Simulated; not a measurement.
Values are calculated unless marked as measured or tabulated.
All-electron atom: Lr92+ in [Ne] 3s1 (the NIST ground configuration).

Code: a radial shooting solver on a logarithmic mesh with Libxc functionals. Model: scalar-relativistic Kohn-Sham, r2SCAN, spin-polarised, spherical densities, finite nucleus; open shells are filled with parallel spins first (spin-orbit coupling, left out, can overturn this in heavy ions); meta-GGA in the generalised Kohn-Sham scheme; Fermi nuclear charge, rms radius 5.95 fm (estimated from 0.836 A^(1/3) + 0.57 fm).

Energy parts (hartree):
part                       energy
total                 -24261.2940
kinetic                32657.3081
electron-nucleus      -58046.5264
Hartree                 1352.0136
exchange-correlation    -224.0893

Orbitals (lengths in bohr, moments of r in powers of bohr; r(max) is where P^2 peaks; r(90%) holds 90 % of the orbital's charge):
orbital  occ.  eigenvalue (hartree)  r(90%)    r(max)      <r>
1s up       1             -6031.369  0.0214  0.006487  0.01141
1s down     1             -6031.053  0.0214  0.006488  0.01141
2s up       1             -1464.581  0.0743   0.03990  0.04736
2s down     1             -1464.295  0.0743   0.03991  0.04736
2p up       3             -1234.434  0.0746   0.03532  0.04558
2p down     3             -1234.129  0.0746   0.03532  0.04556
3s up       1             -596.6977   0.170    0.1098   0.1159
3s down     0             -593.2382   0.170    0.1097   0.1159

The highest occupied level is 3s up at -16237.0 eV. The density falls to 0.001 e/bohr^3 at r = 0.34 bohr. Spin moment in Bohr magnetons: 1. For comparison, the ionisation energy in NIST's Atomic Spectra Database is 16200 eV (theoretical). In exact Kohn-Sham theory the highest level is minus the ionisation energy, but local and semilocal functionals leave it too shallow, through self-interaction and a potential that decays too fast; potentials with the right tail come closer. The spin density at the nucleus is 343148 e/bohr^3 (1s 1405, 2s 443, 3s 341301). Summed over all electrons, <r^2> = 0.03640 bohr^2, which gives a Langevin (diamagnetic) susceptibility term of -0.0288 x 10^-6 cm^3/mol.

The run behind this took 0.1 s of wall time on one thread (processor not recorded).
